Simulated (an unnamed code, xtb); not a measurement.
# CH7BOSn: 7 structures ranked

7 gas-phase structures of CH7BOSn, found in a search over its isomers (lower ones may exist). Each was relaxed with GFN2-xTB; where two conformers were screened, the lower at r2SCAN-D4/def2-SVP is listed:

A. `CO[BH][SnH3]`, a singlet
B. `B[O][SnH2][CH3]`, a singlet
C. `OB[CH2][SnH3]`, a singlet
D. `C[B](O)[SnH3]`, a singlet
E. a singlet given by its coordinates
F. a singlet given by its coordinates
G. `CB[O][SnH3]`, a singlet

E (Å):

| atom | x (Å) | y (Å) | z (Å) |
| --- | --- | --- | --- |
| C | -0.9364 | 0.4242 | 2.5723 |
| B | -0.9415 | -0.7290 | 1.5018 |
| O | 0.1709 | -0.9357 | 0.7870 |
| Sn | 2.3084 | 0.3199 | 0.4647 |
| H | 0.0398 | 0.8979 | 2.6558 |
| H | -1.6515 | 1.1953 | 2.2924 |
| H | -1.2325 | 0.0738 | 3.5583 |
| H | -1.8909 | -1.4032 | 1.3198 |
| H | 0.1505 | -1.5940 | 0.0914 |
| H | 1.3919 | 1.2208 | -0.8124 |
| H | 2.5890 | -0.9929 | -0.7684 |

Close contacts (Å): C1–B2 1.57, B2–O3 1.34, O3–Sn4 2.50, C1–H5 1.09, C1–H6 1.09, C1–H7 1.09, B2–H8 1.18, O3–H9 0.96, Sn4–H10 1.81, Sn4–H11 1.82.

F (Å):

```yaml
atoms:
  - { symbol: C, position_ang: [-0.6900, 1.8010, 1.2980] }
  - { symbol: B, position_ang: [-0.0077, -2.5197, 1.5688] }
  - { symbol: O, position_ang: [0.4443, -1.3560, 1.1184] }
  - { symbol: Sn, position_ang: [1.2191, 0.8557, 2.0591] }
  - { symbol: H, position_ang: [-1.0957, 1.2871, 0.4274] }
  - { symbol: H, position_ang: [-1.4651, 1.8109, 2.0655] }
  - { symbol: H, position_ang: [-0.5109, 2.8358, 1.0085] }
  - { symbol: H, position_ang: [2.0202, 0.9365, 0.4002] }
  - { symbol: H, position_ang: [-0.0680, -2.6414, 2.7299] }
  - { symbol: H, position_ang: [-0.3292, -3.3776, 0.8324] }
  - { symbol: H, position_ang: [0.5007, -1.2274, 0.1701] }
```

Close contacts (Å): C1–Sn4 2.26, B2–O3 1.33, O3–Sn4 2.53, C1–H5 1.09, C1–H6 1.09, C1–H7 1.09, B2–H9 1.17, B2–H10 1.18, O3–H11 0.96, Sn4–H8 1.84.

Estimate their order in r2SCAN-D4/def2-SVP energy at these geometries, lowest first.

Calculated order at r2SCAN-D4/def2-SVP: G (0.000), D (0.157), E (0.197), C (0.208), B (0.283), F (0.746), A (1.217) eV. Less than 1 kcal/mol parts D and E; E and C, so the order within those pairs means little.

Energies above the lowest of each column, in eV; the last columns are at PBE-D3(BJ)/def2-SVP geometries and were run for some of them only (a dash: not run or not comparable):

| structure | GFN2-xTB | HF/STO-3G | r2SCAN-D4/def2-SVP | PBE-D3(BJ)/def2-SVP | CCSD(T)/def2-SVP + ΔMP2/def2-TZVPP |
| --- | --- | --- | --- | --- | --- |
| G | 1.093 | 0.000 | 0.000 | 0.000 | 0.000 |
| D | 1.370 | 1.040 | 0.157 | 0.078 | 0.186 |
| E | 0.000 | 2.872 | 0.197 | 0.167 | 0.325 |
| C | 1.548 | 0.613 | 0.208 | 0.187 | – |
| B | 1.362 | 0.193 | 0.283 | – | – |
| F | 0.382 | 2.954 | 0.746 | – | – |
| A | 1.405 | 1.300 | 1.217 | – | – |

CCSD(T)/def2-SVP + ΔMP2/def2-TZVPP puts G lowest of those it was run on; GFN2-xTB picks E. Some further structures that were screened fall inside this span and aren't listed. Flexible structures stand in one conformer each, not always the lowest. Frequencies (PBE-D3(BJ)/def2-SVP) were run for D, E, G alone. Atoms past krypton carry core potentials in the def2 sets, without spin–orbit terms. ΔMP2 is the change of the MP2 energy from the smaller to the larger basis.

Over these structures GFN2-xTB departs from r2SCAN-D4/def2-SVP by 0.640 eV on average once a common shift is removed. The r2SCAN-D4/def2-SVP energy: about 3.9 s on a shared host (unnamed code).

Hardware used for the timed runs behind this: 2 threads of Intel Xeon at 2.5 GHz (Skylake/Cascade Lake). The machines were shared, and the unnamed code was a development build.
